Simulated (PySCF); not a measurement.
C4H12NSi (SMILES C[N][Si](C)(C)C), doublet, at a GFN2-xTB geometry, atoms displaced at random by about 0.08 Å a coordinate; B3LYP/STO-3G, gradient (PySCF).

Input for PySCF:
```python
from pyscf import gto, scf, dft

mol = gto.M(
    atom='''
C     2.441191   -0.042872    0.453557
N     1.186376   -0.653083    0.415111
Si   -0.148209   -0.110988   -0.125373
C    -0.510041    1.918422   -0.654266
C    -1.663360   -0.285020    1.352143
C    -0.831617   -0.990766   -1.578537
H     2.640039    0.967388    0.352310
H     3.284252   -0.518930    0.023438
H     2.716501   -0.213466    1.746386
H    -1.318484    2.232920   -0.804841
H     0.177896    2.143355   -1.404554
H    -0.205553    2.470993    0.206026
H    -1.429959    0.114547    2.211620
H    -2.644632   -0.261499    0.999209
H    -1.507331   -1.464437    1.527361
H    -0.204313   -0.834546   -2.512554
H    -0.653269   -2.284892   -1.502266
H    -1.825429   -0.943633   -1.881145
''',
    basis='sto-3g',
    charge=0,
    spin=1,
    verbose=4,
)

mf = dft.UKS(mol)
mf.xc = 'b3lyp'
mf.kernel()
g = mf.nuc_grad_method()
grad = g.kernel()
```

### Question
Predict the main parts of the log of this PySCF run.

### Answer

```
PySCF version 2.14.0

[INPUT] verbose = 4
[INPUT] num. atoms = 18
[INPUT] num. electrons = 57
[INPUT] charge = 0
[INPUT] spin (= nelec alpha-beta = 2S) = 1
[INPUT] symmetry False subgroup None
[INPUT] Mole.unit = angstrom
[INPUT] Symbol           X                Y                Z      unit          X                Y                Z       unit  Magmom
[INPUT]  1 C      2.441191000000  -0.042872000000   0.453557000000 AA    4.613182407753  -0.081016338412   0.857098511879 Bohr   0.0
[INPUT]  2 N      1.186376000000  -0.653083000000   0.415111000000 AA    2.241925720757  -1.234148006609   0.784446101294 Bohr   0.0
[INPUT]  3 Si    -0.148209000000  -0.110988000000  -0.125373000000 AA   -0.280074419196  -0.209736923113  -0.236920633415 Bohr   0.0
[INPUT]  4 C     -0.510041000000   1.918422000000  -0.654266000000 AA   -0.963837802299   3.625292171340  -1.236383552615 Bohr   0.0
[INPUT]  5 C     -1.663360000000  -0.285020000000   1.352143000000 AA   -3.143294846557  -0.538609740024   2.555179951248 Bohr   0.0
[INPUT]  6 C     -0.831617000000  -0.990766000000  -1.578537000000 AA   -1.571528370532  -1.872276393531  -2.983002607493 Bohr   0.0
[INPUT]  7 H      2.640039000000   0.967388000000   0.352310000000 AA    4.988950668171   1.828098376191   0.665769410946 Bohr   0.0
[INPUT]  8 H      3.284252000000  -0.518930000000   0.023438000000 AA    6.206336804055  -0.980635577821   0.044291400908 Bohr   0.0
[INPUT]  9 H      2.716501000000  -0.213466000000   1.746386000000 AA    5.133442907107  -0.403392276906   3.300191247775 Bohr   0.0
[INPUT] 10 H     -1.318484000000   2.232920000000  -0.804841000000 AA   -2.491573659621   4.219607258064  -1.520929063821 Bohr   0.0
[INPUT] 11 H      0.177896000000   2.143355000000  -1.404554000000 AA    0.336174718656   4.050353937717  -2.654222387162 Bohr   0.0
[INPUT] 12 H     -0.205553000000   2.470993000000   0.206026000000 AA   -0.388438874083   4.669500025717   0.389332714540 Bohr   0.0
[INPUT] 13 H     -1.429959000000   0.114547000000   2.211620000000 AA   -2.702230879357   0.216462458391   4.179356091611 Bohr   0.0
[INPUT] 14 H     -2.644632000000  -0.261499000000   0.999209000000 AA   -4.997630180261  -0.494161491848   1.888231351201 Bohr   0.0
[INPUT] 15 H     -1.507331000000  -1.464437000000   1.527361000000 AA   -2.848442769067  -2.767384856680   2.886293983342 Bohr   0.0
[INPUT] 16 H     -0.204313000000  -0.834546000000  -2.512554000000 AA   -0.386095613688  -1.577063378351  -4.748038933180 Bohr   0.0
[INPUT] 17 H     -0.653269000000  -2.284892000000  -1.502266000000 AA   -1.234499495668  -4.317820104210  -2.838871306246 Bohr   0.0
[INPUT] 18 H     -1.825429000000  -0.943633000000  -1.881145000000 AA   -3.449560869839  -1.783207932102  -3.554848850595 Bohr   0.0

nuclear repulsion = 308.993101680607
number of shells = 32
number of NR pGTOs = 138
number of NR cGTOs = 46
basis = sto-3g
ecp = {}

******** <class 'pyscf.dft.uks.UKS'> ********
method = UKS
initial guess = minao
damping factor = 0
level_shift factor = 0
DIIS = <class 'pyscf.scf.diis.CDIIS'>
diis_start_cycle = 1
diis_space = 8
diis_damp = 0
SCF conv_tol = 1e-09
SCF conv_tol_grad = None
SCF max_cycles = 50
direct_scf = True
direct_scf_tol = 1e-13
number electrons alpha = 29  beta = 28
XC library pyscf.dft.libxc version 7.1.2
    S. Lehtola, C. Steigemann, M. J. T. Oliveira, and M. A. L. Marques,  SoftwareX 7, 1–5 (2018)
XC functionals = b3lyp
    P. J. Stephens, F. J. Devlin, C. F. Chabalowski, and M. J. Frisch,  J. Phys. Chem. 98, 11623 (1994)
radial grids:
    Treutler-Ahlrichs [JCP 102, 346 (1995); DOI:10.1063/1.469408] (M4) radial grids

becke partition: Becke, JCP 88, 2547 (1988); DOI:10.1063/1.454033
pruning grids: <function nwchem_prune>
grids dens level: 3
symmetrized grids: False
atomic radii adjust function: <function treutler_atomic_radii_adjust>
small_rho_cutoff = 0
Set gradient conv threshold to 3.16228e-05
tot grids = 207256
init E= -497.976700625794

cycle= 1 E= -497.569957782795  delta_E= 0.407  |g|= 0.385  |ddm|= 3.55
cycle= 2 E= -497.574786606348  delta_E= -0.00483  |g|= 0.409  |ddm|= 1.14
cycle= 3 E= -497.683776105284  delta_E= -0.109  |g|= 0.0415  |ddm|= 0.608
cycle= 4 E= -497.684621046973  delta_E= -0.000845  |g|= 0.0356  |ddm|= 0.119
cycle= 5 E= -497.685523457333  delta_E= -0.000902  |g|= 0.00477  |ddm|= 0.0613
cycle= 6 E= -497.685552992235  delta_E= -2.95e-05  |g|= 0.00259  |ddm|= 0.0155
cycle= 7 E= -497.685564335284  delta_E= -1.13e-05  |g|= 0.000938  |ddm|= 0.00952
cycle= 8 E= -497.685568530859  delta_E= -4.2e-06  |g|= 0.000531  |ddm|= 0.00638
cycle= 9 E= -497.685571924766  delta_E= -3.39e-06  |g|= 0.000324  |ddm|= 0.00808
cycle= 10 E= -497.685573200867  delta_E= -1.28e-06  |g|= 0.000184  |ddm|= 0.00578
cycle= 11 E= -497.685573519881  delta_E= -3.19e-07  |g|= 5.65e-05  |ddm|= 0.00358
cycle= 12 E= -497.685573541045  delta_E= -2.12e-08  |g|= 3.11e-05  |ddm|= 0.000875
cycle= 13 E= -497.685573543275  delta_E= -2.23e-09  |g|= 1.3e-05  |ddm|= 0.000239
cycle= 14 E= -497.685573543542  delta_E= -2.68e-10  |g|= 4.92e-06  |ddm|= 6.15e-05
Extra cycle  E= -497.685573543564  delta_E= -2.18e-11  |g|= 4.26e-06  |ddm|= 1.53e-05
converged SCF energy = -497.685573543564  <S^2> = 0.75663535  2S+1 = 2.0066244

******** <class 'pyscf.grad.uks.Gradients'> for <class 'pyscf.dft.uks.UKS'> ********
unit = Eh/Bohr
grid_response = False
--------------- UKS gradients ---------------
         x                y                z
0 C    -0.0368168835     0.0392272819    -0.1506122123
1 N    -0.1214763444     0.0751160685    -0.0280888974
2 Si     0.2638901776    -0.1531433634     0.0239620125
3 C    -0.2917243167     0.1675535067    -0.1022401229
4 C    -0.0845128172     0.1593705367     0.1282578512
5 C    -0.0896909944     0.1400905319     0.0386304237
6 H     0.0083974739    -0.0735556323     0.0173029862
7 H    -0.0237541628     0.0352355718     0.0240881441
8 H     0.0080301508    -0.0135639432     0.0798398352
9 H     0.2954956160    -0.0865886207     0.0686071015
10 H    -0.0236133623    -0.0149211987     0.0386580728
11 H    -0.0159978157    -0.0122738488    -0.0218709838
12 H    -0.0211152350    -0.0678615026    -0.1113474727
13 H     0.0422650824    -0.0225681533     0.0159516279
14 H     0.0102590133    -0.0549033587     0.0008046500
15 H     0.0141760642    -0.0085379858    -0.0200278893
16 H     0.0133711983    -0.0905763029    -0.0048231125
17 H     0.0528409832    -0.0180880973     0.0029020210
----------------------------------------------
```
